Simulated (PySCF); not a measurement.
Worked example: oscillator strength and radiative lifetime

Al(H)2(F)(SH2) (AlFH4S), SMILES S.[F][AlH2] (of its parts, which are bonded in the computed structure), neutral, multiplicity 1.

Coordinates come from a B3LYP-D3(BJ)/def2-TZVP optimisation.

TDA-PBE0/def2-SVPD in PySCF puts the first singlet state with f over 0.02 at 6.42 eV (vertical), with the transition dipole (0.102, -0.349, 0.000) in atomic units.

Find the oscillator strength, the wavelength and the radiative lifetime that this transition would have in vacuum if emission retraced absorption.


|μ|² = 0.1322 au, so |μ| = 0.92 D. ΔE = 6.42/27.211 = 0.2359 hartree. f = (2/3) ΔE |μ|² = 0.021 (the program prints 0.021).
λ = 1239.84/6.42 = 193 nm; ν = 51781 cm⁻¹.
Einstein's coefficient A = 0.6670 ν² f s⁻¹ (ν in cm⁻¹) = 3.7e7 s⁻¹, so τ = 1/A = 27 ns. This state is S2; the lower singlet has f = 0.005. The figure is the radiative limit of this one transition; relaxation, internal conversion, crossing to triplets and a medium change what is measured.
